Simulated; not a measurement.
Reactions of `CC[SiH](O)P`.

Isolated molecules relaxed with PBE0-D4/def2-TZVP; ΔE leaves out vibrations. CCSD(T)/CBS is the MP2 limit (def2-TZVPP, def2-QZVPP) plus CCSD(T) − MP2 in def2-TZVPP, frozen cores. This one scheme is used for every species. DFT in def2-TZVPP. For Br, Ge outer-core shells are correlated without core-valence functions, which leaves a few kJ/mol of doubt a bond. Scalar relativity is left out up to krypton. One conformer a species, not always the lowest.

| reaction | HF/CBS(def2) (eV) | PBE0-D4 (eV) | ωB97M-V (eV) | B2PLYP (eV) | CCSD(T)/CBS(def2) (eV) |
| --- | --- | --- | --- | --- | --- |
| `CC[SiH](O)P` + `F[SiH2]N[SiH3]` → `F[SiH2]NP` + `CC[SiH](O)[SiH3]` | 1.01 | 0.98 | 1.05 | 1.03 | 1.06 |
| `CC[SiH](O)P` + `OBS` → `PBS` + `CC[SiH](O)O` | -0.05 | 0.08 | 0.04 | 0.00 | 0.01 |
| `CC[SiH](O)P` + `[SiH3][SiH2]Br` → `O[SiH]([SiH3])P` + `CC[SiH2]Br` | -0.05 | -0.02 | -0.01 | -0.04 | -0.02 |
| `CC[SiH](O)P` + `[SiH3]S` → `CC[SiH](O)[SiH3]` + `PS` | 0.78 | 0.75 | 0.81 | 0.78 | 0.81 |
| `CC[SiH](O)P` + `C#C[SiH2]O` → `CC[SiH](O)O` + `C#C[SiH2]P` | -0.28 | -0.27 | -0.27 | -0.28 | -0.26 |
| `CC[SiH](O)P` + `CCC` → `C[SiH](O)P` + `CCCC` | -0.18 | -0.14 | -0.15 | -0.16 | -0.15 |
| `CC[SiH](O)P` + `C[SiH3]` → `C[SiH2]P` + `CC[SiH2]O` | -0.05 | 0.01 | 0.01 | -0.01 | 0.01 |
| `CC[SiH](O)P` + SiH₄ → `CC[SiH2]O` + `[SiH3]P` | -0.06 | 0.03 | 0.03 | 0.00 | 0.03 |
| `CC[SiH](O)P` + `[F][GeH2][CH2][SiH3]` → `[SiH3][CH2][GeH2][PH2]` + `CC[SiH](O)F` | -1.11 | -1.03 | -1.06 | -1.09 | -1.10 |
| `CC[SiH](O)P` + `CC(=N)N` → `C/N=C(\C)N` + `C[SiH](O)P` | 0.16 | 0.14 | 0.14 | 0.12 | 0.16 |

Largest T1 diagnostic: 0.016, for `PBS`.

Wall times of runs on species here (5 to 15 atoms): PBE0-D4/def2-TZVPP single point (27 runs), 0.45 to 8.5 s each on 2 to 4 threads, plus one NVIDIA H100 GPU for one of the runs; PBE0-D4/def2-TZVP vibrational analysis (21 runs), 9 s to 3.3 min each on 2 to 4 threads, plus one NVIDIA H100 GPU for one of the runs. They ran on various AMD EPYC, Arm Neoverse and Intel Xeon processors (where recorded). Some hosts and some GPUs were shared, and the program was a development build.
